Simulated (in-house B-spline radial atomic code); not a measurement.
Settings and results of a run for Am6+. Computed with a B-spline radial code for spherical atoms: scalar-relativistic (X2C) TPSSh, spin-polarised, spherical fractional occupations, Fermi nucleus of rms radius 5.9048 fm.

Command:
```bash
python run_scf.py task.json out
```
Settings (nuclear radius in fm, mass in u):
```
Z                95
configuration    [Rn] 5f3
hamiltonian      x2c
method           tpssh
spin_polarised   True
nucleus          fermi
rms_radius       5.9048
atomic_mass      243.06138
speed_of_light   137.035999084
```

Output (hartree, bohr):
```
 radial grid: 68 intervals, B-splines of order 8, outer radius 28.6567 bohr

 iter        energy (Eh)    residual
    1      -30391.580197    1.65e-01
    2      -30391.587837    2.22e-03
    3      -30391.587923    6.67e-04
    4      -30391.587924    2.97e-04
    5      -30391.587924    2.29e-05
    6      -30391.587924    7.29e-06
    7      -30391.587924    2.75e-06
    8      -30391.587924    1.06e-06
    9      -30391.587924    5.82e-07

 total energy                    -30391.58792
 kinetic                           37891.4167
 electron-nucleus                 -78828.9283
 Hartree                           11057.7110
 exact exchange                      -50.4205
 exchange-correlation               -461.3668

 orbital      occ     eigenvalue          <r>       <r^2>       <1/r>       r_max
 1s up      1.000     -4595.5595    0.0120485 0.000211211     151.754    0.006566
 1s down    1.000     -4595.5596    0.0120485 0.000211211     151.754    0.006566
 2s up      1.000      -872.6695    0.0535181  0.00347004      36.504      0.0457
 2s down    1.000      -872.6695    0.0535181  0.00347003     36.5041      0.0457
 2p up      3.000      -724.0190    0.0504094  0.00313505     25.8877     0.03868
 2p down    3.000      -724.0189    0.0504093  0.00313503     25.8877     0.03868
 3s up      1.000      -225.3823     0.140134   0.0226437     12.7996      0.1304
 3s down    1.000      -225.3672     0.140129   0.0226421     12.8004      0.1304
 3p up      3.000      -184.1521     0.144507    0.024359     10.0386      0.1331
 3p down    3.000      -184.1353     0.144501   0.0243571     10.0392      0.1331
 3d up      5.000      -147.2015     0.132827   0.0206271     9.01633      0.1095
 3d down    5.000      -147.1869     0.132819   0.0206246     9.01684      0.1095
 4s up      1.000       -61.0125     0.303828    0.104349     5.36307      0.2902
 4s down    1.000       -61.0029     0.303858    0.104368     5.36197      0.2902
 4p up      3.000       -47.4372     0.326905    0.121515     4.40735      0.3099
 4p down    3.000       -47.4298     0.326926    0.121524     4.40668        0.31
 4d up      5.000       -33.5061      0.34041    0.133372     3.90449      0.3141
 4d down    5.000       -33.4974     0.340402    0.133352     3.90415      0.3141
 5s up      1.000       -16.1392     0.627161    0.439477     2.35798      0.5986
 5s down    1.000       -16.0910      0.62613    0.438059     2.36363      0.5981
 5p up      3.000       -11.8328     0.701482    0.551762     1.96429       0.662
 5p down    3.000       -11.7647     0.700024    0.549583     1.97004      0.6609
 4f up      7.000       -19.4117     0.333911    0.130067     3.54746       0.271
 4f down    7.000       -19.3938     0.333891    0.130024      3.5472      0.2711
 5d up      5.000        -7.1830     0.813725    0.749863     1.63305      0.7441
 5d down    5.000        -7.0900     0.812177    0.747492     1.63803      0.7421
 6s up      1.000        -4.6296      1.31183     1.91173      1.0403       1.234
 6s down    1.000        -4.5559      1.31955     1.93421     1.03177       1.238
 6p up      3.000        -3.4266      1.53232     2.61114    0.854223       1.429
 6p down    3.000        -3.3721      1.54437     2.65147    0.845013       1.436
 5f up      3.000        -2.9049      1.09882     1.40812     1.17718      0.9127
```


Caution: exact exchange at fractional occupations of open shells leaves self-interaction of up to several eV.

One-electron X2C: radii and densities carry no picture-change correction, so inner-shell <1/r> comes out high (for 1s by about 2 % at Z = 33, 5 % at 54, 10 % at 75, 30 % at 118) and <r> low.

Run time: the calculation behind this needed 0.58 s of wall time on one thread (processor not recorded).
